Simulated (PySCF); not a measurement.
Ground-state electric properties of a mixed set of molecules.

All values: CAM-B3LYP/def2-SVPD (PySCF) at PBE0-D3(BJ)/def2-SVP geometries, gas phase, one conformer each. Core orbitals are frozen in the response; Δα² is half the sum of the squared differences of the principal polarisabilities. The calculation is non-relativistic, for gallium, arsenic and bromine too.

(1) Rank by dipole moment, highest first.
A. `CBr`
B. `[H]/[N:6]=[C:4](/[C:2](=[CH2:1])[F:3])[CH3:5]` with C1–C2–C4–C5 -177°
C. `[O:1]=[C:2]([CH2:3][CH:4]([F:5])[F:6])[O:7][SiH3:8]` with O1–C2–C3–C4 -26°, C2–C3–C4–F5 -72°, O1–C2–O7–Si8 0°
D. `[CH3:1][B@@H-:2]([NH3+:3])[PH2:4]` with C1–B2–P4–H -21° and 74°
E. Ga(AsH3)Cl3, `[Cl][Ga]([Cl])([Cl])<-[AsH3]`
F. `[H]B([H])CC(C)C` (BH2(iBu))

(2) Rank by HOMO energy, lowest first.
A. `O=C(CC(F)F)O[SiH3]` (C3H6F2O2Si)
B. `C[B@@H-]([NH3+])P` (CH9BNP)
C. `BrC` (CH3Br)
D. `FC(/C(C)=N/[H])=C` (C4H6FN)
E. `[H]B([H])CC(C)C` (C4H11B)
F. `[Cl][Ga]([Cl])([Cl])<-[AsH3]` (AsCl3GaH3)

(3) Rank by vertical ionisation energy (ΔSCF), highest first.
A. `[H]/N=C(\C)C(=C)F`
B. `C[B@@H-]([NH3+])P`
C. `O=C(CC(F)F)O[SiH3]`
D. `[H]B([H])CC(C)C`

Results:

(1) E (5.69 D), D (5.19 D), C (2.64 D), A (1.88 D), B (1.43 D), F (0.76 D).

(2) A (-10.28 eV), F (-10.07 eV), E (-9.90 eV), C (-9.34 eV), D (-8.75 eV), B (-7.31 eV).

(3) C (11.13 eV), D (10.75 eV), A (9.66 eV), B (8.19 eV).

All values together:

```csv
SMILES,formula,μ (D),HOMO (eV),LUMO (eV),α (Å³),Δα (Å³),electrons,α per electron (Å³),ΔSCF removal energy (eV)
[Cl][Ga]([Cl])([Cl])<-[AsH3],AsCl3GaH3,5.69,-10.07,-0.52,15.13,1.11,118,0.128,10.84
[H]B([H])CC(C)C,C4H11B,0.76,-9.90,-0.12,9.60,1.22,40,0.240,10.75
O=C(CC(F)F)O[SiH3],C3H6F2O2Si,2.64,-10.28,0.57,10.39,3.09,72,0.144,11.13
[H]/N=C(\C)C(=C)F,C4H6FN,1.43,-8.75,-0.30,8.59,4.28,46,0.187,9.66
CBr,CH3Br,1.88,-9.34,0.67,5.38,1.81,44,0.122,10.72
C[B@@H-]([NH3+])P,CH9BNP,5.19,-7.31,0.24,10.42,2.00,42,0.248,8.19
```

Conformers: `[H]B([H])CC(C)C`; `[O:1]=[C:2]([CH2:3][CH:4]([F:5])[F:6])[O:7][SiH3:8]` with O1–C2–C3–C4 -26°, C2–C3–C4–F5 -72°, O1–C2–O7–Si8 0°; `[H]/[N:6]=[C:4](/[C:2](=[CH2:1])[F:3])[CH3:5]` with C1–C2–C4–C5 -177°; `[CH3:1][B@@H-:2]([NH3+:3])[PH2:4]` with C1–B2–P4–H -21° and 74°.

**Question.** By how much does the ΔSCF value exceed −ε(HOMO) over the species that have both?

**Answer.** By 0.77 to 1.39 eV, 0.94 eV on average, over 6 species.

Run times: 6 timed runs behind this (TDDFT CAM-B3LYP/def2-SVPD; inputs of 5 to 16 atoms) took 3 s to 11 min of wall time each (median 1.9 min), on one thread of various AMD EPYC, Arm Neoverse and Intel Xeon processors (where recorded). Some hosts were shared, so the times are rough.
